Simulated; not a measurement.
Reactions of `OCB1C=C1`.

Program: an electronic-structure code. Geometries: PBE0-D4/def2-TZVP. ΔE: electronic, gas phase. CBS: MP2 limit from def2 TZ/QZ plus the TZ coupled-cluster correction, frozen cores. This one scheme is used for every species. DFT in def2-TZVPP. For Br outer-core shells are correlated without core-valence functions, which leaves a few kJ/mol of doubt a bond. Scalar relativity is left out up to krypton. One conformer a species, not always the lowest.

```json
{"reaction": "`OCB1C=C1` + H₂S → `OCS` + `B1C=C1`", "B2PLYP (kcal/mol)": "10.2", "CCSD(T)/CBS(def2) (kcal/mol)": "10.2"}
{"reaction": "`OCB1C=C1` + `N=CO` → `N=C(O)CO` + `B1C=C1`", "B2PLYP (kcal/mol)": "2.9", "CCSD(T)/CBS(def2) (kcal/mol)": "2.4"}
{"reaction": "`OCB1C=C1` + `CNBCl` → `CB1C=C1` + `OCNBCl`", "B2PLYP (kcal/mol)": "-8.1", "CCSD(T)/CBS(def2) (kcal/mol)": "-8.4"}
{"reaction": "`OCB1C=C1` + `FB(F)Br` → `FB1C=C1` + `OCB(F)Br`", "B2PLYP (kcal/mol)": "6.9", "CCSD(T)/CBS(def2) (kcal/mol)": "6.5"}
```

Largest T1 diagnostic: 0.014, for `N=CO`.

Wall times of runs on species here: PBE0-D4/def2-TZVP vibrational analysis (9 runs), 2.9 s to 6.6 min each. They ran on 2 to 4 threads of various AMD EPYC, Arm Neoverse and Intel Xeon processors (where recorded). Some shared hosts; development build.
